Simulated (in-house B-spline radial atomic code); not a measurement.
Ionisation energies along the 40-electron series, configuration [Kr] 4d4, as differences of self-consistent energies. Dirac energy differences include first-order Breit, QED and recoil terms. NIST's values go from ground level to ground level; the uncertainty of those that are theory runs from under 0.1 % in few-electron ions to several per cent in heavy many-electron ones. Computed with an all-electron radial atomic-structure program (B-spline basis): Dirac-Hartree-Fock, average of the configuration, finite nuclei.

| ion | configuration after | ionisation energy (eV) | IE/(q+1)² (eV) | Breit and QED recoil part (eV) | tabulated value (eV) | tabulated kind | computed minus tabulated (eV) |
| --- | --- | --- | --- | --- | --- | --- | --- |
| Po44+ | [Kr] 4d3 | 2258.4 | 1.1152 | -1.3267 | 2281 | tabulated theory | -23 |
| At45+ | [Kr] 4d3 | 2349.6 | 1.1104 | -1.4105 | 2373 | tabulated theory | -23 |
| Rn46+ | [Kr] 4d3 | 2442.6 | 1.1057 | -1.4976 | 2467 | tabulated theory | -24 |
| Fr47+ | [Kr] 4d3 | 2537.3 | 1.1013 | -1.5882 | 2564 | tabulated theory | -27 |
| Ra48+ | [Kr] 4d3 | 2633.9 | 1.097 | -1.6822 | 2662 | tabulated theory | -28 |
| Ac49+ | [Kr] 4d3 | 2732.3 | 1.0929 | -1.7798 | 2762 | tabulated theory | -30 |
| Th50+ | [Kr] 4d3 | ? | ? | ? | ? | tabulated theory | ? |
| Pa51+ | [Kr] 4d3 | ? | ? | ? | ? | tabulated theory | ? |
| U52+ | [Kr] 4d3 | ? | ? | ? | ? | tabulated theory | ? |
| Np53+ | [Kr] 4d3 | 3143.5 | 1.078 | -2.2067 | 3181 | tabulated theory | -37 |
| Pu54+ | [Kr] 4d3 | 3250.9 | 1.0747 | -2.323 | 3290 | tabulated theory | -39 |
| Am55+ | [Kr] 4d3 | 3360.0 | 1.0714 | -2.4432 | 3402 | tabulated theory | -42 |
| Cm56+ | [Kr] 4d3 | 3470.9 | 1.0683 | -2.5673 | 3515 | tabulated theory | -44 |

**Question.** Fill in the row of Th50+.

**Answer.** ionisation energy (eV): 2832.4; IE/(q+1)² (eV): 1.089; Breit and QED recoil part (eV): -1.881; tabulated value (eV): 2864; computed minus tabulated (eV): -32.

**Question.** Fill in the row of Pa51+.

**Answer.** ionisation energy (eV): 2934.3; IE/(q+1)² (eV): 1.0852; Breit and QED recoil part (eV): -1.9858; tabulated value (eV): 2968; computed minus tabulated (eV): -34.

**Question.** Fill in the row of U52+.

**Answer.** ionisation energy (eV): 3038.0; IE/(q+1)² (eV): 1.0815; Breit and QED recoil part (eV): -2.0944; tabulated value (eV): 3073; computed minus tabulated (eV): -35.

Where a p, d or f electron is removed, the computed value is a mean over both j, so part of the spin-orbit splitting enters the gap to the tabulated one, beside averaging over terms, missing correlation and the tabulated value's own uncertainty.

Time and hardware: 26 timed runs behind this took 0.45 to 1.2 s of wall time each (median 0.7 s), on one thread (processor not recorded).
